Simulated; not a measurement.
The structure below was handed to an optimiser as a first guess. [ZrH3]+, start shape: T-shaped.

```xyz
4

Zr    -0.5173     0.0000     0.0000
H     -0.5173     0.0000     2.0693
H     -0.5173     0.0000    -2.0693
H      1.5519     0.0000     0.0000
```
Charge +1, spin multiplicity 1.

Task: Describe the outcome of relaxing it with CCSD(T)/def2-TZVP with def2 ECPs, restricted, no frozen orbitals.

Result: After 6 energy evaluations the energy has fallen by 218.1 kJ/mol and the intended bonds are there, in a shape that is trigonal planar. The end point (D3h): first-order saddle, 509i cm⁻¹. The lowest imaginary mode moves mainly H2, H3, H4.
Followed downhill from there, the structure relaxes by a further 30.52 kJ/mol and now the bonds are those of the previous point, in a shape that is pyramidal, angles summing to 306° (now against before: sorted bond angles differing by up to 18°). The end point (C3v): minimum.

Final distances Zr1–H2 1.794 Å, Zr1–H3 1.794 Å, Zr1–H4 1.794 Å; angles at Zr1 102, 102, 102°.

Frozen orbitals beyond the core potentials: 0. Bonds are judged by distance (1.2 times the sum of covalent radii, 1.32 for bridging hydrogen, 1.5 where pieces are held stiffly; atoms across a flat four-ring of two O, N, S or halogen bridges, and doubly bridged s-block atoms, are not joined).
